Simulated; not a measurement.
Species: Th LXXIV. Configuration: [Ne] 3s2 3p5 (the NIST ground configuration). Calculated with a radial shooting solver on a logarithmic mesh with Libxc functionals: scalar-relativistic Kohn-Sham, B86b exchange with PBE correlation, spin-polarised, spherical densities, point nucleus; open shells are filled with parallel spins first (spin-orbit coupling, left out, can overturn this in heavy ions).

Unscreened Slater integrals over Kohn-Sham orbitals (cm^-1). They are taken over the spin-up orbitals.

integral,value
"F0(3p,3p)",1364800
"F2(3p,3p)",678540
"F0(3p,3s)",1366500
"G1(3p,3s)",888030
"F0(3p,2p)",1808200
"F2(3p,2p)",469620
"G0(3p,2p)",190410
"G2(3p,2p)",210800
"F0(3s,3s)",1371600
"F0(3s,2p)",1789000
"G1(3s,2p)",191110
"F0(2p,2p)",3687100
"F2(2p,2p)",1734200

Derived for the open shells (J is the average intra-shell exchange parameter used in DFT+U). 3p: J = F2/5 = 135700 cm^-1.

Cost: the run behind this took 0.12 s of wall time on one thread (processor not recorded).
